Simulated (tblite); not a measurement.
Compound: C8H7S (doublet state).
Bonds: C1–C2 (double), C2–C3, C3–C4 (aromatic), C4–C5 (aromatic), C5–C6 (aromatic), C6–C7 (aromatic), C7–S8, C7–C9 (aromatic), C3–C9 (aromatic). Hydrogens: H10, H11 on C1; H12 on C2; H13 on C4; H14 on C5; H15 on S8; H16 on C9.
Bond orders are those of one Lewis drawing.

Computed with GFN2-xTB (tblite), gas phase: L-BFGS steps from a force-field or distance-geometry start until the largest atomic force falls under 0.01 eV/Å.

Step 15: E = -647.6204 eV
```
atom  x, y, z in Å  |  force x, y, z in eV/Å
C1     -2.5568   -1.1876   -0.1245   -0.018  -0.047  -0.001
C2     -1.9702   -0.0300    0.1406   -0.031  -0.013   0.020
C3     -0.5345    0.2316    0.0456    0.001   0.022   0.011
C4     -0.1092    1.5106   -0.3057    0.023   0.046   0.003
C5      1.2490    1.8015   -0.4135   -0.001   0.012  -0.022
C6      2.1288    0.7989   -0.1466   -0.028   0.011   0.001
C7      1.7658   -0.4669    0.2183    0.014   0.004  -0.005
S8      2.9588   -1.7277    0.5809    0.011   0.018  -0.013
C9      0.4060   -0.7573    0.3103    0.021  -0.008  -0.017
H10    -2.0043   -2.0527   -0.4513    0.014   0.010   0.022
H11    -3.6235   -1.3074   -0.0421   -0.001  -0.011  -0.002
H12    -2.5713    0.8226    0.4300   -0.011   0.014  -0.029
H13    -0.8385    2.2801   -0.5116    0.010   0.037  -0.002
H14     1.5746    2.7909   -0.7005    0.006  -0.039   0.020
H15     4.0136   -0.9497    0.3471    0.009  -0.023   0.008
H16     0.1041   -1.7479    0.6116   -0.021  -0.033   0.006
```

Step 16: E = -647.6208 eV
```
atom  x, y, z in Å  |  force x, y, z in eV/Å
C1     -2.5554   -1.1872   -0.1234   -0.012  -0.060   0.007
C2     -1.9708   -0.0286    0.1403   -0.034  -0.006   0.014
C3     -0.5353    0.2326    0.0458    0.009   0.023   0.012
C4     -0.1088    1.5118   -0.3036    0.020   0.044  -0.012
C5      1.2497    1.8010   -0.4149   -0.011   0.025  -0.001
C6      2.1292    0.7984   -0.1461   -0.046   0.010  -0.007
C7      1.7644   -0.4672    0.2180    0.023  -0.001  -0.015
S8      2.9568   -1.7291    0.5792    0.015   0.021  -0.011
C9      0.4045   -0.7579    0.3075    0.027   0.001  -0.001
H10    -1.9975   -2.0508   -0.4438    0.009  -0.011   0.010
H11    -3.6216   -1.3111   -0.0431   -0.004  -0.006  -0.002
H12    -2.5736    0.8238    0.4249   -0.014   0.030  -0.024
H13    -0.8389    2.2814   -0.5083    0.025   0.033   0.001
H14     1.5751    2.7910   -0.7009    0.007  -0.047   0.018
H15     4.0121   -0.9506    0.3480    0.005  -0.026   0.009
H16     0.1026   -1.7487    0.6088   -0.020  -0.028   0.001
```

Step 17: E = -647.6213 eV
```
atom  x, y, z in Å  |  force x, y, z in eV/Å
C1     -2.5541   -1.1876   -0.1219    0.001  -0.051   0.019
C2     -1.9720   -0.0273    0.1401   -0.023   0.001   0.004
C3     -0.5361    0.2340    0.0462    0.006   0.019   0.012
C4     -0.1084    1.5137   -0.3015    0.005   0.022  -0.020
C5      1.2503    1.8007   -0.4163   -0.024   0.025   0.025
C6      2.1291    0.7981   -0.1457   -0.048   0.004  -0.015
C7      1.7632   -0.4675    0.2173    0.019  -0.008  -0.023
S8      2.9551   -1.7301    0.5772    0.014   0.013  -0.007
C9      0.4032   -0.7585    0.3045    0.020   0.008   0.019
H10    -1.9901   -2.0491   -0.4354    0.002  -0.033  -0.002
H11    -3.6199   -1.3154   -0.0442   -0.005  -0.004  -0.003
H12    -2.5768    0.8255    0.4191   -0.011   0.035  -0.020
H13    -0.8389    2.2836   -0.5048    0.035   0.031   0.003
H14     1.5759    2.7905   -0.7009    0.014  -0.033   0.010
H15     4.0112   -0.9520    0.3492    0.007  -0.022   0.007
H16     0.1006   -1.7498    0.6057   -0.012  -0.008  -0.009
```

Step 18: E = -647.6217 eV
```
atom  x, y, z in Å  |  force x, y, z in eV/Å
C1     -2.5530   -1.1886   -0.1203    0.015  -0.025   0.029
C2     -1.9736   -0.0262    0.1400   -0.006   0.003  -0.007
C3     -0.5368    0.2356    0.0468   -0.001   0.005   0.011
C4     -0.1081    1.5157   -0.3000   -0.020  -0.004  -0.017
C5      1.2505    1.8007   -0.4171   -0.026   0.018   0.041
C6      2.1283    0.7979   -0.1456   -0.032  -0.004  -0.020
C7      1.7625   -0.4679    0.2164    0.006  -0.011  -0.026
S8      2.9540   -1.7308    0.5752    0.008  -0.001  -0.002
C9      0.4022   -0.7588    0.3022    0.002   0.017   0.031
H10    -1.9836   -2.0482   -0.4282   -0.007  -0.047  -0.007
H11    -3.6186   -1.3194   -0.0453   -0.001  -0.004  -0.003
H12    -2.5800    0.8275    0.4137   -0.004   0.027  -0.020
H13    -0.8381    2.2864   -0.5017    0.035   0.031   0.002
H14     1.5771    2.7895   -0.7008    0.021  -0.007   0.000
H15     4.0109   -0.9538    0.3503    0.012  -0.013   0.004
H16     0.0987   -1.7508    0.6030   -0.002   0.015  -0.017
```

Q: Estimate the geometry and energy of step 19. (The exact step hangs on the optimiser's Hessian estimate; all steps are aligned on step 18, rigid shifts and turns removed.)

A: E = -647.6221 eV, largest force 0.053 eV/Å
```
atom  x, y, z in Å  |  force x, y, z in eV/Å
C1     -2.5518   -1.1900   -0.1182    0.024   0.004   0.032
C2     -1.9753   -0.0252    0.1397    0.011   0.001  -0.015
C3     -0.5375    0.2371    0.0475   -0.013  -0.005   0.007
C4     -0.1082    1.5174   -0.2990   -0.036  -0.024  -0.007
C5      1.2502    1.8011   -0.4170   -0.022   0.004   0.047
C6      2.1269    0.7977   -0.1458   -0.006  -0.010  -0.022
C7      1.7620   -0.4684    0.2149   -0.010  -0.011  -0.023
S8      2.9532   -1.7314    0.5734    0.000  -0.015   0.002
C9      0.4014   -0.7588    0.3007   -0.016   0.020   0.035
H10    -1.9779   -2.0483   -0.4216   -0.018  -0.049  -0.006
H11    -3.6175   -1.3231   -0.0464    0.008  -0.005  -0.002
H12    -2.5830    0.8298    0.4082    0.005   0.009  -0.022
H13    -0.8367    2.2897   -0.4989    0.024   0.031   0.000
H14     1.5787    2.7885   -0.7006    0.023   0.020  -0.007
H15     4.0111   -0.9557    0.3514    0.018  -0.003   0.001
H16     0.0968   -1.7514    0.6001    0.007   0.033  -0.021
```

The energy changes by -0.0004 eV. The first-order estimate −F·Δx gives -0.0006 eV and the mean of the old and new forces, exact on a quadratic surface, -0.0004 eV. The step makes an angle of 72° with the force vector and moves no atom by more than 0.009 Å.

What follows is the cost of the whole relaxation. The run took 0.48 s of wall time on Arm Neoverse V1, one thread, on a shared host.
